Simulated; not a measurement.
Mulliken charges of C$_{2}$H$_{5}$AlFN (`C[C]1(F)[NH][AlH]1`) from PBE/def2-TZVPP (PBE0-D4/def2-TZVP geometry).

| atom | x (Å) | y (Å) | z (Å) | charge (e) |
| --- | --- | --- | --- | --- |
| C1 | -1.318 | 0.314 | 0.080 | -0.232 |
| C2 | 0.176 | 0.392 | 0.007 | 0.182 |
| F3 | 0.486 | 1.678 | -0.482 | -0.216 |
| N4 | 0.872 | -0.637 | -0.735 | -0.264 |
| Al5 | 1.606 | -0.608 | 0.839 | 0.238 |
| H6 | -1.748 | 0.451 | -0.921 | 0.070 |
| H7 | -1.638 | -0.655 | 0.465 | 0.069 |
| H8 | -1.717 | 1.097 | 0.727 | 0.088 |
| H9 | 0.623 | -0.836 | -1.694 | 0.110 |
| H10 | 2.741 | -1.248 | 1.719 | -0.046 |

**Question.** By hand: the dipole of these point charges (1 e Å = 4.8032 D).

**Answer.** Σ q r = (-0.059, -0.292, 0.247) e Å, of length 0.387 e Å = 1.86 D.

**Question.** How does the dipole of the full density compare? (An estimate is asked.)

**Answer.** The calculation gave: (0.042, -0.396, 0.173) e Å, 2.09 D; the point charges give 0.89 times that, at 22° from its direction.

Point charges leave out the atoms' own dipoles, such as those of lone pairs, and Mulliken's split depends on the basis, so the two needn't agree.

Wall-clock times of runs on this molecule (10 atoms): PBE0-D4/def2-TZVPP single point, 2.2 s; PBE0-D4/def2-TZVP relaxation, 17 s. They ran on 4 threads of Arm Neoverse V2. The hosts were shared, so the times are rough. The program was a development build.
